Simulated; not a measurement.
Task: Coulomb parameter of the 4f shell of the neodymium ion Nd+ in the model configuration [Xe] 4f4 6s1, as a second difference U = [E(n + 0.5) + E(n - 0.5) - 2 E(n)] / (0.5)^2 with all orbitals relaxed. "Bare": the charge of the atom changes with n. "Screened": the 6s shell takes up the change at fixed total charge, which measures U(4f,4f) + U(6s,6s) - 2 U(4f,6s). All-electron calculation, scalar-relativistic Kohn-Sham, PBEsol, spin-unpolarised, spherical densities, point nucleus. Program: a radial shooting solver on a logarithmic mesh with Libxc functionals. Estimate both.

Result: U(bare) = 12.874 eV, U(screened by 6s) = 4.967 eV, against the Slater integral F0(4f,4f) = 23.490 eV with frozen orbitals.

Run times: 5 timed runs behind this took 0.21 to 0.24 s of wall time each (median 0.21 s), on one thread (processor not recorded).
